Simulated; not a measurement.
Values are calculated unless marked as measured or tabulated.
Species: Pu IV. Configuration: [Rn] 5f4.5 6d0.5 (fractional occupations, a model configuration). Code: a radial shooting solver on a logarithmic mesh with Libxc functionals. Model: scalar-relativistic Kohn-Sham, PBE, spin-polarised, spherical densities, finite nucleus; open shells are filled with parallel spins first (spin-orbit coupling, left out, can overturn this in heavy ions); Fermi nuclear charge, rms radius 5.8948 fm.

Normalised radial functions P(r) = r R(r), r in bohr:

```
   r/bohr * 5f down, o 6d down (the largest magnitude, 0.944, reaches the edge; | marks zero, & curves that meet)
 0.001141                             &
 0.001329                             &
 0.001559                             &
 0.001815                             &
 0.002113                             &
  0.00246                             &
 0.002864                             &
 0.003334                             &
 0.003882                             &
 0.004519                             &
 0.005261                             &
 0.006124                             &
  0.00713                             &
   0.0083                             &
  0.00974                             &
  0.01134                             &
   0.0132                             &
  0.01537                             &
  0.01789                             &
  0.02083                             *o
  0.02425                             *o
  0.02823                             *o
  0.03286                             * o
  0.03825                             * o
  0.04453                             |* o
  0.05184                             |* o
  0.06036                             | * o
  0.07083                             | * o
  0.08245                             |  *o
  0.09599                             |   o*
   0.1117                             |  o  *
   0.1301                             | o     *
   0.1514                             o         *
   0.1763                           o |           *
   0.2053                        o    |            *
   0.2389                       o     |             *
   0.2782                       o     |           *
   0.3238                        o    |        *
    0.377                            o|   *
   0.4389                           * |  o
    0.515                   *         |      o
   0.5996             *               |        o
    0.698       *                     |         o
   0.8126   *                         |      o
    0.946  *                          |  o
    1.101   *                      o  |
    1.282     *             o         |
    1.493        *     o              |
    1.738          o *                |
    2.023        o       *            |
    2.355         o          *        |
    2.741           o           *     |
    3.217               o         *   |
    3.745                   o       * |
     4.36                       o    *|
    5.076                         o   *
    5.909                           o *
    6.879                            o*
    8.008                             &
```

5f down (empty): eigenvalue -28.600 eV, 1 radial node at r = 0.418 bohr, <r> = 1.28 bohr, 90 % of the charge inside 2.04 bohr. 6d down (empty): eigenvalue -22.684 eV, 3 radial nodes at r = 0.150, 0.399, 1.01 bohr, <r> = 2.46 bohr, 90 % of the charge inside 3.62 bohr.

Run time: the run behind this needed 0.44 s (wall time) on one thread (processor not recorded).
